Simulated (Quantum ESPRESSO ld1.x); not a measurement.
Values are calculated unless marked as measured or tabulated.
Species: Fm95+. Configuration: [He] 2s2 2p1 (the NIST ground configuration). Code: ld1.x of Quantum ESPRESSO 7.5. Model: Dirac Kohn-Sham, PBEsol, spin-unpolarised, spherical densities, point nucleus; open shells are shared between the two j in proportion to 2j + 1.

Normalised radial functions P(r) = r R(r) (large component), r in bohr:

r	2p1/2	2p3/2
0.0006033	0.2199	0.0121
0.0007982	0.2739	0.0202
0.001056	0.3436	0.0336
0.001397	0.4344	0.0556
0.001834	0.5501	0.0903
0.002427	0.7074	0.1477
0.003211	0.9169	0.2393
0.004249	1.1951	0.3829
0.005621	1.5603	0.6028
0.007379	2.0136	0.9175
0.009763	2.5854	1.3746
0.01292	3.2406	1.9835
0.01709	3.9057	2.7235
0.02261	4.4396	3.5028
0.02992	4.6428	4.1324
0.03927	4.3425	4.3508
0.05197	3.4740	3.9563
0.06876	2.2525	2.9513
0.09098	1.1030	1.6948
0.1204	0.3718	0.6887
0.158	0.0805	0.1854

2p1/2: eigenvalue -39011 eV, 0 radial nodes, <r> = 0.0380 bohr, 90 % of the charge inside 0.0649 bohr. 2p3/2: eigenvalue -32644 eV, 0 radial nodes, <r> = 0.0487 bohr, 90 % of the charge inside 0.0787 bohr.

Run time: the calculation behind this took 0.6 s (wall time) on one thread (processor not recorded).
